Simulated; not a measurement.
Isolated molecules relaxed with PBE0-D4/def2-TZVP; ΔE leaves out vibrations. CBS: MP2 limit from def2 TZ/QZ plus the TZ coupled-cluster correction, frozen cores. This one scheme is used for every species. Functionals use def2-TZVPP. Scalar relativity is left out up to krypton.

`[SiH3][N]([SiH3])[ZnH]` + `BC` → `[CH3][ZnH]` + `BN([SiH3])[SiH3]`  (redistribution)

```json
{"species": "`[SiH3][N]([SiH3])[ZnH]`", "PBE0 energy (Eh)": "-2416.85421"}
{"species": "`BC`", "PBE0 energy (Eh)": "-65.86804"}
{"species": "`[CH3][ZnH]`", "PBE0 energy (Eh)": "-1819.59963"}
{"species": "`BN([SiH3])[SiH3]`", "PBE0 energy (Eh)": "-663.14504"}
```

Task: Work out ΔE.

Result: ΔE = (-1819.59963) + (-663.14504) − (-2416.85421) − (-65.86804) = -0.02242 Eh = -58.9 kJ/mol. CCSD(T)/CBS gives -54.9 kJ/mol.

Task: What do rigid-rotor, harmonic-oscillator terms from PBE0-D4/def2-TZVP frequencies (298.15 K, 1 bar) make of the CCSD(T)/CBS value? (An estimate is asked.)

Result: The calculation gave: ΔZPE = +4.0 kJ/mol, ΔH = -53.0 kJ/mol, ΔS = -17 J/(mol·K), ΔG = -47.8 kJ/mol.

Largest T1 diagnostic among the species: 0.015.

From BLYP to BHLYP (50 % exact exchange), in def2-TZVPP and without D4, ΔE moves by +7.2 kJ/mol. In def2-TZVPP, CCSD(T) changes the Hartree–Fock value by −11.6 kJ/mol (the triples alone add −1.8 kJ/mol) and MP2 by −12.1 kJ/mol.

Wall times of runs on species here (6 to 12 atoms): PBE0-D4/def2-TZVPP single point (4 runs), 1 to 4.5 s each; PBE0-D4/def2-TZVP vibrational analysis (4 runs), 20 s to 3.5 min each. They ran on 2 to 4 threads of Arm Neoverse N1 or Arm Neoverse V2 (where recorded). Some hosts were shared, so the times are rough. The program was a development build.
